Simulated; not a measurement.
Mc, 115 electrons, occupied as [Rn] 5f14 6d10 7s2 7p2.5 7d0.5 (fractional occupations, a model configuration). Calculated with a radial shooting solver on a logarithmic mesh with Libxc functionals: scalar-relativistic Kohn-Sham, Wu-Cohen GGA, spin-polarised, spherical densities, finite nucleus; open shells are filled with parallel spins first (spin-orbit coupling, left out, can overturn this in heavy ions); Fermi nuclear charge, rms radius 6.1 fm (estimated from 0.836 A^(1/3) + 0.57 fm).

Unscreened Slater integrals over Kohn-Sham orbitals (eV). They are taken over the spin-up orbitals.

\begin{tabular}{lr}
integral & value \\ \hline
F0(7d,7d) & 1.9970 \\
F2(7d,7d) & 0.97693 \\
F4(7d,7d) & 0.62420 \\
F0(7d,7p) & 2.7059 \\
F2(7d,7p) & 0.51180 \\
G1(7d,7p) & 0.30332 \\
G3(7d,7p) & 0.18616 \\
F0(7d,7s) & 2.7366 \\
G2(7d,7s) & 0.043846 \\
F0(7d,6d) & 2.7499 \\
F2(7d,6d) & 0.16872 \\
F4(7d,6d) & 0.045642 \\
G0(7d,6d) & 0.019851 \\
G2(7d,6d) & 0.024974 \\
G4(7d,6d) & 0.020465 \\
F0(7p,7p) & 7.9291 \\
F2(7p,7p) & 4.3085 \\
F0(7p,7s) & 9.2115 \\
G1(7p,7s) & 4.4104 \\
F0(7p,6d) & 9.7332 \\
F2(7p,6d) & 3.2490 \\
G1(7p,6d) & 1.4161 \\
G3(7p,6d) & 1.1330 \\
F0(7s,7s) & 11.918 \\
F0(7s,6d) & 13.481 \\
G2(7s,6d) & 4.5337 \\
F0(6d,6d) & 16.652 \\
F2(6d,6d) & 8.9042 \\
F4(6d,6d) & 6.0073 \\
\end{tabular}

Derived for the open shells (J is the average intra-shell exchange parameter used in DFT+U). 7p: J = F2/5 = 0.8617 eV. 7d: Racah B = F2/49 - 5 F4/441 = 0.01286 eV, C = 35 F4/441 = 0.04954 eV, C/B = 3.85, F4/F2 = 0.639, J = (F2 + F4)/14 = 0.1144 eV.

Run time: the calculation behind this took 0.7 s of wall time on one thread (processor not recorded).
